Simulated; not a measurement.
Initial-state core-level shifts of the bohrium ion Bh+ when its valence configuration changes from [Rn] 5f14 6d4 7s2. All-electron calculation, scalar-relativistic Kohn-Sham, LDA (Slater exchange, Perdew-Wang correlation), spin-polarised, spherical densities, finite nucleus; open shells are filled with parallel spins first (spin-orbit coupling, left out, can overturn this in heavy ions); Fermi nuclear charge, rms radius 5.97 fm (estimated from 0.836 A^(1/3) + 0.57 fm). Program: a radial shooting solver on a logarithmic mesh with Libxc functionals. Shifts are changes of the shell-averaged eigenvalues in eV (positive: less bound); the change of the density at the nucleus, which sets a Mossbauer isomer shift, is in e/bohr^3, on a base of 2.554e+07.

| valence | 3p | 4p | 5s | 6p | density at nucleus |
|---|---|---|---|---|---|
| 5f13.5 6d4 7s2 7p0.5 | -6.110 | -5.988 | -5.798 | -3.253 | +373 |
| 5f12 6d6 7s2 | -17.050 | -16.520 | -15.662 | -5.717 | +1086 |
| 5f13 6d4.5 7s2 7p0.5 | -10.319 | -10.071 | -9.676 | -4.653 | +641 |
| 5f13 6d4 7s2 7p1 | -12.349 | -12.092 | -11.689 | -6.514 | +759 |
| 5f13 6d5 7s2 | -8.298 | -8.057 | -7.669 | -2.782 | +527 |
| 5f14 6d3 7s2 7p1 | -3.919 | -3.908 | -3.898 | -3.639 | +221 |
| 5f13 6d6 7s1 | -6.507 | -6.278 | -5.891 | -1.194 | -507 |
| 5f13.5 6d4.5 7s2 | -4.123 | -4.008 | -3.823 | -1.407 | +262 |
| 5f14 6d5 7s1 | +1.922 | +1.910 | +1.905 | +1.770 | -981 |

Run times: 10 timed runs behind this took 0.33 to 0.34 s of wall time each (median 0.33 s), on one thread of Arm Neoverse V2. The hosts were shared with other jobs, which can slow a run.
